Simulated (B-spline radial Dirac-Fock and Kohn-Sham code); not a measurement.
**Photoemission from No²⁺ at 9900 eV, detector at θ = 60°, φ = 180°**

System: the No²⁺ ion, configuration [Rn] 5f14. Method: Dirac-Hartree-Slater photoionisation with a Latter tail; cross sections with all multipoles, angular parameters from the dipole term and its interference with E2. Computed with an atomic code on a B-spline grid. Thresholds are orbital energies of the model. For linearly polarised light dσ/dΩ = σ/(4π) [1 + β P₂(cos θ) + (δ + γ cos²θ) sin θ cos φ], with θ from the polarisation vector and φ the angle between the beam and the projection of the electron momentum on the plane normal to the polarisation. The dipole factor is 1 + βP₂ and the non-dipole term is the rest of the bracket. Open shells are filled statistically over j.

The run's input, task.json:

```json
{"items": [{
  "Z": 102,
  "q": 2,
  "cfg": [[1, 0, 2], [2, 0, 2], [2, 1, 6], [3, 0, 2], [3, 1, 6], [3, 2, 10], [4, 0, 2], [4, 1, 6], [4, 2, 10], [4, 3, 14], [5, 0, 2], [5, 1, 6], [5, 2, 10], [5, 3, 14], [6, 0, 2], [6, 1, 6]],
  "A": 259,
  "rrms": 5.8989,
  "do": "xps",
  "hv": [60, 89.0, 91.3, 106.0, 114.0, 131.0, 134.0, 150, 168.0, 200, 215.0, 231.0, 355.0, 600, 668.0, 675.0, 931.0, 1000, 1810.0, 2330.0, 2350.0, 2940.0, 5414.7, 6880.0, 8047.8, 8160.0, 9900.0, 12000, 14000.0]
}]}
```

Command: `python xray2_run.py task.json out`

```csv
subshell,threshold (eV),σ (kb),β,γ,δ,dipole factor,non-dipole term,dσ/dΩ (kb/sr)
3s,7666.4,5.51,1.58,1.37,-0.004,0.802,-0.292,0.224
3p1/2,7257.7,8.50,1.41,0.36,0.014,0.823,-0.090,0.496
3p3/2,5705.2,19.4,1.51,-0.09,0.022,0.811,+0.001,1.25
3d3/2,5052.9,19.1,1.26,0.31,0.132,0.842,-0.181,1.01
3d5/2,4758.2,24.0,1.26,0.55,0.118,0.843,-0.221,1.19
4s,2086.4,1.92,1.67,0.29,-0.012,0.791,-0.053,0.113
4p1/2,1891.8,2.62,1.68,0.03,-0.017,0.790,+0.008,0.167
4p3/2,1464.3,5.26,1.72,0.04,0.027,0.786,-0.031,0.315
4d3/2,1154.7,4.13,1.44,0.78,0.110,0.821,-0.265,0.183
4d5/2,1079.3,5.20,1.30,0.93,0.109,0.837,-0.297,0.223
4f5/2,669.9,1.07,0.93,1.51,0.328,0.884,-0.611,0.0233
4f7/2,648.5,1.27,0.88,1.53,0.339,0.890,-0.625,0.0268
5s,498.3,0.574,1.69,0.15,-0.012,0.789,-0.021,0.0351
5p1/2,415.9,0.726,1.71,0.05,-0.017,0.787,+0.003,0.0456
5p3/2,302.6,1.37,1.75,0.10,0.027,0.781,-0.045,0.0804
5d3/2,181.0,0.902,1.46,0.87,0.104,0.818,-0.279,0.0387
5d5/2,164.3,1.12,1.30,1.00,0.106,0.837,-0.309,0.0469
5f5/2,29.18,0.145,0.92,1.52,0.319,0.885,-0.606,0.00322
5f7/2,26.62,0.166,0.87,1.54,0.331,0.892,-0.621,0.00358
6s,84.68,0.117,1.69,0.12,-0.012,0.789,-0.015,0.00721
6p1/2,59.52,0.124,1.71,0.06,-0.017,0.786,+0.001,0.00774
6p3/2,41.88,0.194,1.76,0.11,0.027,0.780,-0.048,0.0113
```
